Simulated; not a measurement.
The numbers below are computed, except where a source is named.
The iodine ion I2+, configuration [Kr] 4d10 5s2 5p3 (the NIST ground configuration).

Code: a radial shooting solver on a logarithmic mesh with Libxc functionals. Model: Dirac Kohn-Sham, exchange-only LDA, spin-unpolarised, spherical densities, point nucleus; open shells are shared between the two j in proportion to 2j + 1.

Energy parts (eV):
part                   energy
total             -193393.571
kinetic            205051.281
electron-nucleus  -469400.208
Hartree             75582.238
exchange            -4626.883

Orbitals (lengths in bohr, moments of r in powers of bohr):
| orbital | occ. | eigenvalue (eV) | <1/r> | <r^2> |
|---|---|---|---|---|
| 1s1/2 | 2 | -32941.85 | 56.79 | 0.001006 |
| 2s1/2 | 2 | -5104.358 | 13.25 | 0.01616 |
| 2p1/2 | 2 | -4792.599 | 13.24 | 0.01194 |
| 2p3/2 | 4 | -4494.288 | 12.21 | 0.01323 |
| 3s1/2 | 2 | -1044.548 | 4.722 | 0.1130 |
| 3p1/2 | 2 | -915.4392 | 4.636 | 0.1077 |
| 3p3/2 | 4 | -859.3335 | 4.382 | 0.1158 |
| 3d3/2 | 4 | -630.9943 | 4.239 | 0.09739 |
| 3d5/2 | 6 | -619.1841 | 4.173 | 0.09975 |
| 4s1/2 | 2 | -198.5899 | 1.905 | 0.6195 |
| 4p1/2 | 2 | -153.4972 | 1.794 | 0.6811 |
| 4p3/2 | 4 | -142.4580 | 1.710 | 0.7325 |
| 4d3/2 | 4 | -69.8799 | 1.457 | 0.9780 |
| 4d5/2 | 6 | -68.1518 | 1.436 | 1.003 |
| 4f5/2 | 0 | -4.5336 | 0.2724 | 31.85 |
| 4f7/2 | 0 | -4.5271 | 0.2706 | 32.06 |
| 5s1/2 | 2 | -34.8732 | 0.6981 | 3.967 |
| 5p1/2 | 1 | -24.2971 | 0.5995 | 5.296 |
| 5p3/2 | 2 | -22.9924 | 0.5742 | 5.709 |
| 5d3/2 | 0 | -10.2132 | 0.3765 | 12.96 |
| 5d5/2 | 0 | -10.1052 | 0.3726 | 13.22 |
| 6s1/2 | 0 | -10.2980 | 0.2917 | 21.82 |
| 6p1/2 | 0 | -7.7151 | 0.2460 | 30.97 |
| 6p3/2 | 0 | -7.4640 | 0.2385 | 32.86 |

The highest occupied level is 5p3/2 at -22.992 eV. For comparison, the ionisation energy in NIST's Atomic Spectra Database is 29.57 eV (measured). In exact Kohn-Sham theory the highest level is minus the ionisation energy, but local and semilocal functionals leave it too shallow, through self-interaction and a potential that decays too fast; potentials with the right tail come closer.

Run on one thread of a shared host, so times are rough (Arm Neoverse N1): 0.21 s of CPU time, 0.21 s wall, 14 iterations on 2587 mesh points.

Beside tabulated values, note that spin-unpolarised runs miss the spin-polarisation part of the exchange energy of open shells.
